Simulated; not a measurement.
One composition, many first guesses: GeH3. Multiplicity 2 throughout.

Calculation: frozen-core CCSD(T)/def2-TZVP, unrestricted.

```csv
,start,first stationary point,final structure,point group,ΔE (kcal/mol)
A,T-shaped,first-order saddle (D3h; trigonal planar; against the end: sorted bond angles differing by up to 9°),"same bonds, pyramidal, angles summing to 334°",C3v,0.0
B,"pyramidal, angles summing to 284°",minimum,"same bonds, pyramidal, angles summing to 334°",C3v,0.0
C,trigonal planar,first-order saddle (D3h; trigonal planar; against the end: sorted bond angles differing by up to 9°),"same bonds, pyramidal, angles summing to 334°",C3v,0.0
```

A symmetric start tends to keep its symmetry and may stop on a saddle point; such points were followed down their imaginary modes. ΔE is the electronic energy of the final structure above the lowest one found. Bonds are judged by distance (1.2 times the sum of covalent radii, 1.32 for bridging hydrogen, 1.5 where pieces are held stiffly; atoms across a flat four-ring of two O, N, S or halogen bridges, and doubly bridged s-block atoms, are not joined). An optimiser finds the nearest stationary point, so a lower structure may exist.
